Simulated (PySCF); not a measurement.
C₄H₅F₃.
Bonds: C1–C2 (double), C2–C3, C3–C4, C4–F5, C4–F6, C4–F7. Hydrogens: H8, H9 on C1; H10 on C2; H11, H12 on C3.

The same species was optimised twice, with GFN2-xTB and with PBE0-D3(BJ)/def2-SVP (PySCF), and the same property calculations (PySCF, gas phase) were run on both structures.

| coordinate | GFN2-xTB | PBE0-D3(BJ)/def2-SVP | change |
| --- | --- | --- | --- |
| C1=C2 (Å) | 1.318 | 1.332 | +0.014 |
| C4–F5 (Å) | 1.344 | 1.336 | -0.008 |
| C3–C4 (Å) | 1.517 | 1.509 | -0.008 |
| C4–F7 (Å) | 1.340 | 1.334 | -0.006 |
| C2–C3 (Å) | 1.501 | 1.495 | -0.006 |
| C4–F6 (Å) | 1.341 | 1.339 | -0.002 |
| C2–C3–C4 (°) | 110.7 | 113.0 | +2.3 |
| C3–C4–F6 (°) | 112.7 | 111.4 | -1.3 |
| F5–C4–F7 (°) | 106.4 | 107.6 | +1.2 |
| F5–C4–F6 (°) | 106.4 | 107.4 | +1.0 |
| C3–C4–F5 (°) | 111.8 | 111.0 | -0.8 |
| F6–C4–F7 (°) | 106.6 | 107.4 | +0.8 |
| C1–C2–C3 (°) | 123.8 | 124.5 | +0.7 |
| C3–C4–F7 (°) | 112.6 | 111.9 | -0.7 |
| C1–C2–C3–C4 (°) | 123 | 124 | +1 |
| C2–C3–C4–F5 (°) | 179 | 180 | +1 |

Rotational constants: A = 5005, B = 1669, C = 1649 MHz (GFN2-xTB) against A = 5005, B = 1656, C = 1634 MHz (PBE0-D3(BJ)/def2-SVP). Point groups within 0.08 Å: C1 and C1.

On the GFN2-xTB structure: C1s of C1 (eV) 290.69 [delta-SCF UKS SCAN, pcX-2 on the ionised atom, pcseg-1 elsewhere, spin-free X2C]; C1s of C2 (eV) 291.14 [delta-SCF UKS SCAN, pcX-2 on the ionised atom, pcseg-1 elsewhere, spin-free X2C]; C1s of C3 (eV) 291.92 [delta-SCF UKS SCAN, pcX-2 on the ionised atom, pcseg-1 elsewhere, spin-free X2C]; C1s of C4 (eV) 298.17 [delta-SCF UKS SCAN, pcX-2 on the ionised atom, pcseg-1 elsewhere, spin-free X2C]; F1s of F5 (eV) 693.79 [delta-SCF UKS SCAN, pcX-2 on the ionised atom, pcseg-1 elsewhere, spin-free X2C].

Problem. What do these properties become on the PBE0-D3(BJ)/def2-SVP structure?

Solution. 
```
      property                                                                            level  on GFN2-xTB  on PBE0-D3(BJ)/def2-SVP  change
C1s of C1 (eV)  delta-SCF UKS SCAN, pcX-2 on the ionised atom, pcseg-1 elsewhere, spin-free X2C       290.69                   290.75   +0.06
C1s of C2 (eV)  delta-SCF UKS SCAN, pcX-2 on the ionised atom, pcseg-1 elsewhere, spin-free X2C       291.14                   291.17   +0.03
C1s of C3 (eV)  delta-SCF UKS SCAN, pcX-2 on the ionised atom, pcseg-1 elsewhere, spin-free X2C       291.92                   291.88   -0.04
C1s of C4 (eV)  delta-SCF UKS SCAN, pcX-2 on the ionised atom, pcseg-1 elsewhere, spin-free X2C       298.17                   298.18   +0.01
F1s of F5 (eV)  delta-SCF UKS SCAN, pcX-2 on the ionised atom, pcseg-1 elsewhere, spin-free X2C       693.79                   693.93   +0.14
```

The heavy atoms differ by 0.027 Å rms after alignment. Among bonds between heavy atoms C1=C2 changes most (+0.014 Å). Changes are differences of the printed values. Neither structure is proved a minimum here.

Shape of the structure used: `[CH2:1]=[CH:2][CH2:3][C:4]([F:5])([F:6])[F:7]`: C1–C2–C3–C4 124°, C2–C3–C4–F5 180°.

Timing: 3 timed runs behind this (inputs of 12 atoms) took 33 to 44 s of wall time each, on one thread of Arm Neoverse V2 (where recorded). For example: PBE0-D3(BJ)/def2-SVP geometry optimisation, 44 s. Some hosts were shared with other jobs.
